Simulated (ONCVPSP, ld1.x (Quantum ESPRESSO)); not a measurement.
## Pseudopotentials across the periodic table

Generated with ld1.x 7.5 (TM, RRKJ, ultrasoft, PAW), atompaw 4.2 or ONCVPSP 4.0.1. The cutoff is in Ry: for ld1.x and atompaw files where the sum of valence levels is converged to 10 mRy in a Bessel basis, for ONCV files where the hardest occupied wave has 1 mHa per electron of residual kinetic energy. The error is the largest all-electron minus pseudo excitation energy over each file’s own four to seven test configurations (ionisations up to +4, promotions, holes and added fractions of an electron), all of which were solved. The labels leave out finer settings (local radius, basis sizes, second energies), which also bear on the numbers. Spin-polarised tests are not counted. The rows are a selection from randomly drawn settings: files with unsolved tests, undetermined cutoffs or missed reference levels are left out.

| element | potential | cutoff (Ry) | largest error (meV) | bound ghosts |
| --- | --- | --- | --- | --- |
| B | TM, PBE, scalar-relativistic, rc 1.65/2.25/1.90 (spd), local smoothed, core correction yes, reference 2s2 2p0.5 | 18 | +93 | none |
| Si | TM, LDA (PZ), non-relativistic, rc 1.45/1.75 (sp), local p, core correction no, reference 3s2 3p2 | 30 | +227 | none |
| P | ultrasoft, PBE, scalar-relativistic, rc 1.75/1.55/1.65 (spd), local smoothed, core correction no, reference 3s2 3p3 | 10 | +167 | none |
| Fr | ONCV, BLYP, scalar-relativistic, rc 3.30/3.00/3.00 (spd), local d, core correction yes, reference 6s2 6p6 7s0.5 7p0.5, qcut 3.2/5.9/3.7, projectors 2/3/0 | 17 | -3.1 | none |

Question: Fill in the row for O: TM semilocal, PBE, scalar-relativistic, rc 0.84/1.80 (sp), local s, core correction yes, reference 2s2 2p4.

Answer: cutoff 80 Ry, largest error +4505 meV, bound ghosts: none.

Question: Fill in the row for B: ultrasoft, LDA (PZ), non-relativistic, rc 1.40/1.95/1.50 (spd), local smoothed, core correction yes, reference 2s1.75 2p1.25.

Answer: cutoff 15 Ry, largest error +68 meV, bound ghosts: none.

Question: Fill in the row for Zr: ONCV, PW91, scalar-relativistic, rc 2.10/2.20/1.80 (spd), local smoothed, core correction yes, reference 4s2 4p6 4d3 5s1, qcut 4.4/6.9/5.6, projectors 2/2/1.

Answer: cutoff 29 Ry, largest error -35 meV, bound ghosts: none.

Cost: 7 timed runs behind this took 3.6 to 13 s of wall time each (median 5.2 s), on one thread (processor not recorded).
